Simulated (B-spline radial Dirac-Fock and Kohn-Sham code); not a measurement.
## Kα2 (K-L2) energies across the elements Po to Pa

Model: Dirac-Fock energy differences between relaxed states, corrected for Breit and QED terms. Program: a radial finite-basis atomic code. Free neutral atoms. Correlation energy is missing from these numbers.

The screening constant σ is defined by E = 0.7500·Ry·(Z − σ)², the hydrogen-like form of Moseley's law.

```
 Z  element  computed (eV)  tabulated (eV)      √E      σ
84       Po        76856.6         76863.0  277.23  -2.79
85       At        78942.2         78948.0  280.97  -2.96
86       Rn        81061.5         81069.0  284.71  -3.13
87       Fr              ?               ?       ?      ?
88       Ra        85425.0         85431.0  292.28  -3.50
89       Ac        87669.7         87675.0  296.09  -3.69
90       Th        89949.7         89957.0  299.92  -3.89
91       Pa        92280.4         92282.0  303.78  -4.10
```

Question: Estimate the missing row, Fr.

Answer: Computed 83223.7 eV, tabulated 83231.0 eV, √E = 288.49, σ = -3.31.

Tabulated energies: xraylib 4.2 line table, elements in their standard states.
